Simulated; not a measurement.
Computed with an electronic-structure code on PBE0-D4/def2-TZVP structures; ΔE is electronic, products minus reactants. CBS: MP2 limit from def2 TZ/QZ plus the TZ coupled-cluster correction, frozen cores. DFT in def2-TZVPP. Scalar relativity is left out up to krypton. One conformer a species, not always the lowest.

Reaction (redistribution): `COBCCl` + `[ZnH][C]1=C[SiH2]1` → `CO[BH][ZnH]` + `ClCC1=C[SiH2]1`

| level | ΔE (eV) |
| --- | --- |
| PBE0-D4 | 0.74 |
| ωB97M-V | 0.78 |
| PBE0 | 0.75 |
| HF/CBS(def2) | 0.84 |

(1) What does CCSD(T)/CBS give? (Estimate.)

Largest T1 diagnostic among the species: 0.016.

Results:

(1) Computed: +0.81 eV. The listed levels differ from it by -0.07, -0.03, -0.06, 0.03 eV.

From PBE to PBE0 (25 % exact exchange), in def2-TZVPP and without D4, ΔE moves by +0.04 eV.

CCSD(T)/CBS has its own doubt, a few kJ/mol, so smaller differences from it don't rank the levels.

Wall times of runs on species here: PBE0-D4/def2-TZVP vibrational analysis (2 runs), 85 s to 2.6 min each. They ran on 4 threads of Arm Neoverse V2 or Intel Xeon Platinum 8259CL. Shared hosts; development build.
